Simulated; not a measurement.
Job for the program: R-MP2/cc-pVTZ on BH5O (SMILES B.O), atoms moved off the minimum.

Input:
```yaml
crystal:
  periodic: [false, false, false]
  atoms:
    - {symbol: B, position_ang: [0.79246064, 0.09544858, 0.32237838]}
    - {symbol: H, position_ang: [1.39360670, -1.01236850, 0.35599056]}
    - {symbol: H, position_ang: [1.32421583, 0.72847524, -0.40539908]}
    - {symbol: H, position_ang: [0.83137763, 0.54521997, 1.47042697]}
    - {symbol: O, position_ang: [-0.59965037, -0.22944611, -0.11620854]}
    - {symbol: H, position_ang: [-0.66616953, -0.38721692, -1.22370081]}
    - {symbol: H, position_ang: [-1.03747658, 0.73730085, -0.23583605]}
basis:
  gaussian:
    orbitals: cc-pVTZ
magnetization: {spin_polarized: false}
correlation: {method: mp2, electrons: outside_noble_gas}
scf: {lower_state_search: off}
output: {forces: true}
```

It printed:

```
WARN dft: RAYON_NUM_THREADS=1 ignored (pool sized by the plan → 1); use --threads N
Functional definition: HF
these checks for a lower state are left out or cut short: starts, cluster_reference, orbital_swaps, neighbouring_geometries, increment
integrals: 0.09 GiB planned
735 factors; integrals over basis functions are off by at most 9.5e-4 eV
mean field: 0.21 GiB planned
mean field evaluation 1: about -2784.6110 eV, gradient 2.7e1 eV
mean field evaluation 2: about -2784.6144 eV, gradient 2.7e1 eV
mean field evaluation 4: about -2786.5773 eV, gradient 3.5e0 eV
mean field evaluation 8: about -2786.6123 eV, gradient 3.0e-4 eV
mean field -2786.61232022 eV, -102.4061139343 hartree, gradient 2.3e-6 eV, S^2 0.000000; 0 other end points of the search recorded, 0 dependent functions left out
2 core orbitals not correlated
reference -2786.61232022 eV, -102.4061139343 hartree; 7, 7 occupied and 121, 121 virtual orbitals, 735 factors
densities: 0.23 GiB planned
second order -11.06087696 eV of doubles, -0.00000000 eV of singles
the calculation of the forces begins
Total energy: -2797.67319718 eV, -102.8125936654 hartree
Atom 0 at     0.792461     0.095449     0.322378 Å, force     2.907540    -2.697675     3.198621 eV/Å
Atom 1 at     1.393607    -1.012369     0.355991 Å, force    -0.643081     0.693609    -0.082299 eV/Å
Atom 2 at     1.324216     0.728475    -0.405399 Å, force     1.026497     2.029782    -2.122415 eV/Å
Atom 3 at     0.831378     0.545220     1.470427 Å, force    -0.736367    -0.061882    -0.651974 eV/Å
Atom 4 at    -0.599650    -0.229446    -0.116209 Å, force    -4.356342     3.018901    -5.810788 eV/Å
Atom 5 at    -0.666170    -0.387217    -1.223701 Å, force     0.800484    -0.126050     4.368061 eV/Å
Atom 6 at    -1.037477     0.737301    -0.235836 Å, force     1.001268    -2.856686     1.100793 eV/Å
Dipole moment:    -0.907752     0.166163    -0.676910 e Å
Checks for a lower state left out: starts, cluster_reference, orbital_swaps, neighbouring_geometries, increment
```

The calculation finished and met its thresholds.

Cost: around 3 core-seconds (rough).
